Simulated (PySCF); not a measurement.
These 3 structures share the formula C8H9N. Level of theory: PBE0-D3(BJ)/def2-SVP geometry optimisation, gas phase in PySCF 2.14.0. One conformer each; no zero-point energy, no entropy. No frequencies were run at this level. Point groups hold within 0.08 Å.

Question: Rank from lowest to highest electronic energy at this level (kcal/mol).
A. `[CH2:1]=[C:2]1[CH2:3][C@H:4]([CH2:5][C:6]#[N:7])[C:8]1=[CH2:9]` with C3–C4–C5–C6 -172°
B. `[H]/[N:1]=[CH:2]\[C:3]1=[CH:4][CH:5]=[CH:6][CH2:7][CH:8]=[CH:9]1` with N1–C2–C3–C4 175°, C3–C4–C5–C6 31°, C5–C6–C7–C8 -67°, C6–C7–C8–C9 68°, C2–C3–C9–C8 153°
C. `[H]/[N:1]=[CH:2]\[C:3]1=[CH:4][CH:5]=[CH:6][C:7]12[CH2:8][CH2:9]2` with N1–C2–C3–C4 1°

Answer: B (0.0), C (6.5), A (16.0).

As drawn, the lowest has a C=N bond and an N–H bond, which the highest lacks; the highest has a four-membered ring and a C≡N group, which the lowest lacks.

| SMILES | E (Eh) | E rel (kcal/mol) | dipole (D) | point group | A, B, C (MHz) |
| --- | --- | --- | --- | --- | --- |
| [H]/N=C\C1=CC=CCC=C1 | -364.27495 | 0.0 | 3.34 | C1 | 3406, 1247, 969.2 |
| [H]/N=C\C1=CC=CC12CC2 | -364.26456 | 6.5 | 3.11 | – | 2452, 1636, 1062 |
| C=C1C[C@H](CC#N)C1=C | -364.24939 | 16.0 | 3.81 | C1 | 3610, 1051, 854.8 |

Question: How do the relative energies change in single points at CAM-B3LYP/def2-SVPD (no added dispersion term) on the same geometries?

Answer: 
| SMILES | PBE0-D3(BJ)/def2-SVP (kcal/mol) | CAM-B3LYP/def2-SVPD (kcal/mol) | shift |
| --- | --- | --- | --- |
| [H]/N=C\C1=CC=CCC=C1 | 0.0 | 0.0 | 0.0 |
| [H]/N=C\C1=CC=CC12CC2 | 6.5 | 9.2 | +2.7 |
| C=C1C[C@H](CC#N)C1=C | 16.0 | 14.7 | -1.3 |

Each column counts from its own lowest isomer. The order is unchanged; the largest shift is 2.7 kcal/mol.

Wall-clock times with 18 atoms in the input: TDDFT CAM-B3LYP/def2-SVPD (3 runs), 47 s to 1.8 min each; PBE0-D3(BJ)/def2-SVP geometry optimisation (3 runs), 27 s to 1.8 min each. They ran on one thread of AMD EPYC 9R14 (where recorded). Each time covers all that its run computed. Some hosts were shared, so the times are rough.
